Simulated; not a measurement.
Two members of one family (AlEt3 adduct), computed with an electronic-structure code in the gas phase. The two geometries come from different levels. Binding counts from free atoms in the multiplicity of their measured ground term, without zero-point energy. The structures are stationary points that may keep the symmetry of their start.

First: Al(CNMe)Et3 (singlet, charge 0, PBE0-D4/def2-SVP geometry).

```xyz
28

Al   -0.7526    0.2329   -0.3669
C     1.0905   -0.3387    0.5352
N     2.0961   -0.6496    1.0253
C     3.3159   -1.0252    1.6177
H     3.1680   -1.9254    2.2315
H     3.6852   -0.2090    2.2549
H     4.0579   -1.2384    0.8356
C    -0.3266    2.1304   -0.8106
C     0.8534    2.3486   -1.7576
H    -0.1739    2.7027    0.1241
H    -1.2411    2.5678   -1.2569
H     1.0296    3.4116   -1.9996
H     1.7989    1.9637   -1.3331
H     0.7092    1.8232   -2.7164
C    -1.9893   -0.0951    1.1636
C    -1.7141    0.7134    2.4312
H    -2.0060   -1.1748    1.3996
H    -3.0119    0.1258    0.8015
H    -2.4432    0.5234    3.2381
H    -0.7164    0.4936    2.8517
H    -1.7334    1.7994    2.2346
C    -0.7993   -1.0711   -1.8762
C    -0.8067   -2.5483   -1.4848
H     0.0400   -0.8668   -2.5678
H    -1.7067   -0.8430   -2.4683
H    -0.8663   -3.2298   -2.3513
H     0.1030   -2.8300   -0.9250
H    -1.6602   -2.7913   -0.8299
```

| level | HOMO (eV) | LUMO (eV) | gap (eV) | binding per atom (eV) |
| --- | --- | --- | --- | --- |
| PBE-D4/def2-SVP | -4.86 | -1.73 | 3.13 | 4.15 |
| r2SCAN-D4/def2-TZVP | -5.18 | -1.66 | 3.52 | 4.04 |
| B3LYP-D4/6-31G | -5.72 | -0.80 | 4.92 | 3.97 |
| PBE0-D4/def2-SVP | -6.09 | -0.77 | 5.32 | 4.10 |
| PBE0-D4/def2-TZVP | -6.15 | -0.85 | 5.30 | 4.06 |

Second: Al(SeMe2)Et3 (singlet, charge 0, PBE-D4/def2-SVP geometry).

Cartesian coordinates in Å:
```
Al 0.447 0.405 0.022
Se -1.349 -1.524 0.234
C -0.552 -2.789 -1.033
C -2.713 -0.766 -0.950
H -0.239 -2.254 -1.948
H -1.276 -3.592 -1.264
H 0.337 -3.215 -0.530
H -2.235 -0.354 -1.858
H -3.458 -1.541 -1.205
H -3.197 0.052 -0.383
C 0.733 0.535 -1.961
C 1.594 1.758 -2.335
H -0.240 0.600 -2.503
H 1.224 -0.388 -2.344
H 1.772 1.856 -3.429
H 1.124 2.710 -2.003
H 2.596 1.718 -1.855
C 1.922 -0.457 1.070
C 1.566 -1.120 2.411
H 2.688 0.337 1.244
H 2.438 -1.192 0.409
H 2.449 -1.541 2.942
H 1.083 -0.407 3.114
H 0.847 -1.960 2.287
C -0.646 1.875 0.832
C -1.247 1.638 2.227
H -1.450 2.152 0.110
H 0.009 2.778 0.861
H -1.838 2.499 2.607
H -1.928 0.756 2.248
H -0.460 1.432 2.983
```

Q: Estimate the same table for the second.

A: 
```tsv
level	HOMO (eV)	LUMO (eV)	gap (eV)	binding per atom (eV)
PBE-D4/def2-SVP	-5.08	-1.16	3.92	3.95
r2SCAN-D4/def2-TZVP	-5.40	-1.12	4.28	3.87
B3LYP-D4/6-31G	-6.00	-0.24	5.76	3.81
PBE0-D4/def2-SVP	-6.34	-0.25	6.09	3.91
PBE0-D4/def2-TZVP	-6.38	-0.43	5.96	3.88
```

Wall times: B3LYP-D4/6-31G single point (2 runs, 28 to 31 atoms), 2 to 16 s each on 4 to 6 threads; PBE-D4/def2-SVP single point (3 runs, 28 to 31 atoms), 2.5 to 30 s each on 4 to 6 threads; r2SCAN-D4/def2-TZVP single point (2 runs, 28 to 31 atoms), 11 to 60 s each on 4 to 6 threads; PBE0-D4/def2-SVP single point (5 runs, 28 to 31 atoms), 4.2 to 90 s each on 4 to 6 threads; PBE0-D4/def2-SVP relaxation (28 atoms), 59 s on 6 threads; PBE0-D4/def2-TZVP single point (5 runs, 28 to 31 atoms), 9.5 s to 6.8 min each on 4 to 6 threads; PBE-D4/def2-SVP relaxation (31 atoms), 5 min on 4 threads. They ran on AMD EPYC or Arm Neoverse V2. Launch command of the longest: `dft run in.yaml --threads 6 --pin off --events-out ev --progress --plain --max-ram 7833MiB`. This isn't a like-for-like benchmark. The hosts were shared, and the program was a development build.
